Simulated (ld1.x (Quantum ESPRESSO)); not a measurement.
# neptunium: ultrasoft pseudisation with LDA (PZ), scalar-relativistic reference atom.

```
Element                 : neptunium
Generator               : ld1.x (Quantum ESPRESSO) 7.5
Type                    : ultrasoft
Functional              : LDA (PZ)
Relativity              : scalar-relativistic
Frozen core             : [Xe] 4f14 5d10 6s2
Valence charge          : 13
Reference configuration : 5f3 6p6 6d2 7s2 7p0
Partial waves           : 7s (bound): rcut 3.15, rcutus 3.65 bohr; 7s channel at 2.55 Ry: rcut 3.15, rcutus 3.65 bohr; 6p (bound): rcut 2.40, rcutus 2.55 bohr; 7p (bound, empty): rcut 2.40, rcutus 2.55 bohr; 6d (bound): rcut 2.70, rcutus 3.20 bohr; 6d channel at 3.3 Ry: rcut 2.70, rcutus 3.20 bohr; 5f (bound): rcut 1.30, rcutus 1.55 bohr; 5f channel at -0.25 Ry: rcut 1.30, rcutus 1.55 bohr
Local potential         : all-electron potential smoothed inside 3.60 bohr (lloc = -1)
Core correction         : Bessel-smoothed model core inside 0.70 bohr
Augmentation charge     : PSQ, radius 0.95 bohr
```

Poles of the logarithmic derivatives, all-electron (AE) and pseudo (PS). Narrow ghost or core levels that the grid stepped over were put in at their known energies. s: poles at -3.9, 0.4, 4.5 (AE) and 0.4, 1.4, 4.5 (PS) Ry. p: poles at -1.9, 1.4 (AE) and -1.9, 1.4 (PS) Ry. d: poles at 0.0, 3.1 (AE) and 0.0, 3.1 (PS) Ry. f: poles at -0.5, 2.0 (AE) and -0.5, 2.0 (PS) Ry. Test radius 3.95 bohr.

* Cutoffs needed: 55 Ry and 90 Ry (the cutoffs (Ry, on a coarse ladder) from which the occupation-weighted sum of valence levels, in a spherical-Bessel basis at the reference potential, stays within 10 and 1 mRy of its value at 400 Ry)
* Ghost test: no extra level below or beside the all-electron valence levels (s, p, d, f tested) (spherical-Bessel basis up to 400 Ry, 20 bohr box)
* Configuration tests: test run stopped at test 1 of 9 (negative rho)
* Lowest eigenvalue of the overlap operator: 0.13 (p channel)
* Density cutoff estimated by the generator: 582 Ry

Timing: the run behind this took 1.2 s of wall time on one thread (processor not recorded).
